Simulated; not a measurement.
Computed with an electronic-structure code on PBE0-D4/def2-TZVP structures; ΔE is electronic, products minus reactants. CCSD(T)/CBS is the MP2 limit (def2-TZVPP, def2-QZVPP) plus CCSD(T) − MP2 in def2-TZVPP, frozen cores. Functionals use def2-TZVPP. Elements past krypton have def2 core potentials. For Se, Te outer-core shells are correlated without core-valence functions, which leaves a few kJ/mol of doubt a bond. Scalar relativity is left out up to krypton. Each species was taken in one conformer, which may not be the lowest.

`NCB[TeH]` + `OC=[Se]` → `NCOC=[Se]` + `B[TeH]`  (substitution at a C–B bond)

`NCB[TeH]`:

```xyz
10

N     0.688   -0.436    1.520
C    -0.161    0.098    0.463
B     0.344   -0.236   -0.975
Te   -0.339    0.738   -2.729
H     0.239   -0.365    2.424
H     0.890   -1.414    1.358
H    -0.249    1.183    0.587
H    -1.207   -0.270    0.491
H     1.124   -1.117   -1.191
H    -1.329    1.819   -1.949
```

`OC=[Se]`:

Cartesian coordinates in Å:
```
O -0.035 0.913 0.453
C -0.032 -0.319 -0.039
Se -0.570 -1.729 0.853
H 0.300 1.536 -0.204
H 0.337 -0.400 -1.063
```

`NCOC=[Se]`:

```xyz
10

N    -1.281    0.342   -1.251
C    -0.547   -0.286   -0.238
O     0.622    0.519    0.141
C     1.418    0.075    1.075
Se    1.307   -1.427    2.010
H    -0.768    0.447   -2.114
H    -1.676    1.228   -0.971
H    -1.140   -0.421    0.667
H    -0.166   -1.257   -0.558
H     2.231    0.781    1.240
```

`B[TeH]`:

```xyz
5

B     0.093   -0.433   -0.573
Te    0.629    1.151    0.695
H    -0.887   -1.072   -0.361
H     0.821   -0.639   -1.493
H    -0.656    0.993    1.733
```

(1) Is it downhill or uphill in electronic energy at CCSD(T)/CBS, and by how much? (Best estimate.)

(2) What do these levels give: r2SCAN-D4, B2PLYP, r2SCAN, PBE0, SCS-MP2/def2-TZVPP, HF/def2-QZVPP? (An estimate is asked.)

Largest T1 diagnostic among the species: 0.017.

Answers

(1) The calculation gave: Uphill: ΔE = +14.3 kJ/mol.

(2) Computed: r2SCAN-D4 8.9, B2PLYP 8.0, r2SCAN 8.9, PBE0 13.9, SCS-MP2/def2-TZVPP 9.7, HF/def2-QZVPP 4.1 kJ/mol.

In def2-TZVPP, CCSD(T) changes the Hartree–Fock value by +6.5 kJ/mol (the triples alone add −1.9 kJ/mol) and MP2 changes it by +9.1 kJ/mol.

Wall-clock times of runs on species here (5 to 10 atoms): PBE0-D4/def2-TZVPP single point (4 runs), 1.1 to 3.2 s each on 2 to 4 threads; r2SCAN-D4/def2-TZVPP single point (4 runs), 2.1 to 5 s each on 2 to 4 threads; MP2/def2-QZVPP single point (3 runs), 9 to 28 s each on 2 to 4 threads; PBE0-D4/def2-TZVP vibrational analysis (2 runs), 26 to 39 s each on 2 threads; CCSD(T)/def2-TZVPP single point (4 runs), 10 s to 3.7 min each on 2 to 4 threads; CCSD(T)/def2-QZVPP single point, 7.5 min on 2 threads. They ran on Arm Neoverse V1 or Arm Neoverse V2. The hosts were shared with other jobs. The program was a development build.
